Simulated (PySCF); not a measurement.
Species: C6H7NO2S.
SMILES: `CS(=O)(=O)C1=CC=CN=C1`

Method: TDDFT PBE0/def2-SVPD, vertical, gas phase, core orbitals frozen in the response in PySCF. One conformer (not necessarily the lowest) at the PBE0-D3(BJ)/def2-SVP geometry, without solvent, vibrations or thermal averaging. Torsions of this conformer, `[CH3:1][S:2](=[O:3])(=[O:4])[c:5]1[cH:6][cH:7][cH:8][n:9][cH:10]1`: C1–S2–C5–C6 95°.

**Question.** List the vertical singlet excitations with oscillator strengths and describe the spectrum.

**Answer.** 

| state | λ (nm) | E (eV) | f | \|μ\| (D) | main configurations (H = HOMO, L = LUMO) |
| --- | --- | --- | --- | --- | --- |
| S1 | 270.6 | 4.58 | 0.0024 | 0.37 | H→L (98%) |
| S2 | 255.9 | 4.84 | 0.0014 | 0.28 | H→L+1 (97%) |
| S3 | 224.4 | 5.53 | 0.051 | 1.56 | H-1→L (59%), H-4→L+1 (16%), H-1→L+1 (14%) |
| S4 | 214.2 | 5.79 | 0.0039 | 0.42 | H-2→L (84%) |
| S5 | 202.0 | 6.14 | 0.0044 | 0.44 | H-3→L (95%) |
| S6 | 201.2 | 6.16 | 0.049 | 1.45 | H-1→L+1 (37%), H-2→L+1 (28%), H-1→L (10%) |
| S7 | 197.3 | 6.29 | 0.031 | 1.14 | H-2→L+1 (56%), H-4→L (23%), H-1→L+1 (10%) |
| S8 | 189.1 | 6.56 | 0.0011 | 0.21 | H-3→L+1 (91%) |
| S9 | 188.1 | 6.59 | 0.0001 | 0.08 | H-5→L (87%) |
| S10 | 179.9 | 6.89 | 0.059 | 1.51 | H-6→L (78%) |

Triplets, Tamm–Dancoff:

| state | E (eV) | λ (nm) | main configurations (H = HOMO, L = LUMO) |
| --- | --- | --- | --- |
| T1 | 4.02 | 308.7 | H→L (66%), H→L+1 (24%) |
| T2 | 4.13 | 300.0 | H-1→L (40%), H-1→L+1 (33%), H-4→L (14%) |
| T3 | 4.59 | 270.4 | H→L+1 (58%), H→L (26%) |
| T4 | 4.61 | 268.7 | H-1→L (49%), H-1→L+1 (22%), H→L+1 (10%) |

The lowest singlet comes at 271 nm (442 kJ/mol) in the ultraviolet; it is very weak; its leading configuration is HOMO→LUMO (98%). The strongest level in the table is S10 at 6.89 eV (180 nm, f = 0.059). It is the last of those listed, so stronger ones may follow. Löwdin shares by element: HOMO nitrogen 52%, carbon 24% or more (atoms not listed hold the other 24%); LUMO carbon 58% or more, nitrogen 14% (atoms not listed hold the other 29%). The listed states span 2.31 eV, and the widest gap between neighbours is 0.68 eV (S2 to S3). The oscillator strengths of these states sum to 0.204; summed over the whole spectrum of an exact calculation they would give the number of electrons, 82 (Thomas–Reiche–Kuhn). Orbital energies (eV): HOMO-3 -8.99, HOMO-2 -8.83, HOMO-1 -8.42, HOMO -7.97, LUMO -1.79, LUMO+1 -1.45, LUMO+2 0.23. The vertical ionisation energy (ΔSCF) is 9.77 eV, 2.87 eV above S10. Singlets were solved by full linear response, triplets in the Tamm–Dancoff approximation.

Time: 15 min wall. Hardware: one thread of an Arm Neoverse N1, no GPU (shared host).
